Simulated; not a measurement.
# Ring closure by c–h transfer

Start structure (CH3BCl2O, singlet), relaxed at PBE0-D4/def2-TZVP:

| atom | x (Å) | y (Å) | z (Å) |
| --- | --- | --- | --- |
| B1 | 0.1332 | -1.1322 | 0.5977 |
| Cl2 | 0.9922 | -1.7602 | -0.8060 |
| O3 | -0.3340 | 0.1145 | 0.6485 |
| C4 | -0.1905 | 1.0518 | -0.4079 |
| H5 | 0.8642 | 1.2362 | -0.6193 |
| Cl6 | -0.1213 | -2.1737 | 1.9818 |
| H7 | -0.6656 | 1.9747 | -0.0803 |
| H8 | -0.6782 | 0.6889 | -1.3143 |

The step: CH₃BCl₂O ([CH3][O][B]([Cl])[Cl]) → CH₂BClO ([Cl][B]1[CH2][O]1) + HCl; bonds formed: B1–C4, Cl2–H5; bonds broken: B1–Cl2, C4–H5. Computed with an electronic-structure code (basis: def2-TZVPP and def2-QZVPP); correlated methods freeze the cores. Extrapolation: Hartree–Fock as exp(−7.88 √X), correlation as X^−2.97. Energies below are by CCSD(T) at an estimated basis limit (MP2 extrapolated from triple and quadruple zeta, plus CCSD(T) − MP2 in triple zeta).

Question: What are the electronic barrier and the energy of the step, from the start structure to the end structure? (An estimate is asked for; the value comes from the calculation.)

Answer: Computed: Barrier 82.01 kcal/mol; step energy 59.20 kcal/mol (uphill); reverse barrier, their difference, 22.80 kcal/mol. Barrier and step energy count from the start structure, the reverse barrier from the end structure.

The saddle point: One imaginary mode of 842i cm⁻¹.
| pair | start (Å) | saddle (Å) | end (Å) |
| --- | --- | --- | --- |
| B1–C4 | 2.43 | 1.59 | 1.50 |
| Cl2–H5 | 3.00 | 1.46 | 1.28 |
| B1–Cl2 | 1.76 | 2.23 | 3.91 |
| C4–H5 | 1.09 | 1.64 | 3.48 |

Zero-point energy (harmonic, PBE0-D4): ZPE is 31.18 kcal/mol at the start and 26.90 kcal/mol at the saddle, so the barrier goes from 82.01 to 77.73 kcal/mol.

T1 diagnostic: at most 0.014.

Labels in which every atom is bracketed show which atoms are joined, not bond orders.

For scale, one of the runs: CCSD(T)/def2-TZVPP, 219 basis functions, launched by `dft run in.yaml --threads 4 --pin off --events-out ev --progress --plain --max-ram 9574MiB`. Hardware: 4 CPU threads of an Arm Neoverse V2, shared host. Wall time 80 s; peak host memory 3.3 GiB.
